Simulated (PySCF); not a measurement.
(E)-1,1-difluorobut-2-ene (C4H6F2), SMILES C(F)(/C=C/C)F. Heavy atoms are numbered as in [CH3:1]/[CH:2]=[CH:3]/[CH:4]([F:5])[F:6]. Hydrogens are named by the atom that carries them.

Geometry optimised at PBE0-D3(BJ)/def2-SVP. The values are those of a single conformer.

Level of theory: PBE/def2-TZVP (PySCF).

ESP charges are fitted to the potential on shells at 1.4 to 2.0 van der Waals radii. Atomic charges (e), one atom of each kind:

```tsv
atom	IAO	Mulliken	ESP fit	meta-Löwdin
C1 (CH3)	-0.43	-0.32	-0.55	-0.35
C2 (CH)	-0.11	-0.09	0.17	-0.08
C3 (CH)	[?]	-0.19	-0.38	-0.18
C4 (CH)	0.42	0.27	0.27	0.43
F5	-0.29	-0.17	-0.18	-0.28
H on C1	[?]	0.13	0.17	0.13
H on C2	0.16	0.12	0.09	0.13
H on C3	[?]	0.11	0.19	0.12
H on C4	[?]	0.06	0.08	0.11
```

Fill in the missing entries. (The exact figures need the calculation; the answer reports its results.)


- C3 (CH), IAO: -0.21
- H on C1, IAO: 0.16
- H on C3, IAO: 0.15
- H on C4, IAO: 0.14

Computed Mayer and Wiberg (Löwdin basis) orders of the bonds:
```tsv
bond	Mayer	Wiberg
C1–C2	1.00	1.33
C2–C3	1.90	2.01
C3–C4	1.03	1.22
C4–F5	1.12	1.74
C4–F6	1.11	1.74
```
